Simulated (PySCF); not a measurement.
Fr⁸²⁺: fine-structure interval

Fr⁸²⁺ [He] 2s2 2p1 [2p1/2^1, M_J = 1/2] → Fr⁸²⁺ [He] 2s2 2p1 [2p3/2^1, M_J = 3/2], as a difference of total energies. Calculation: PySCF 2.14, in an even-tempered Gaussian basis (16 s from 78 bohr⁻², ratio 2.4; 13 p from 100 bohr⁻², ratio 2.4; 5 d from 320 bohr⁻², ratio 2.6; 4 f from 480 bohr⁻², ratio 2.6); the two-component X2C-1e Hamiltonian. Correlated levels: nothing frozen; the 22 highest virtual spinors dropped. "Screened" scales the spin-orbit matrix elements by Boettger's factors to mimic the two-electron term; Breit and QED terms are absent.

```csv
method,fine-structure interval (cm⁻¹)
GHF (screened spin-orbit),25301000
GMP2 (screened spin-orbit),25277000
GHF (bare spin-orbit),26008000
```
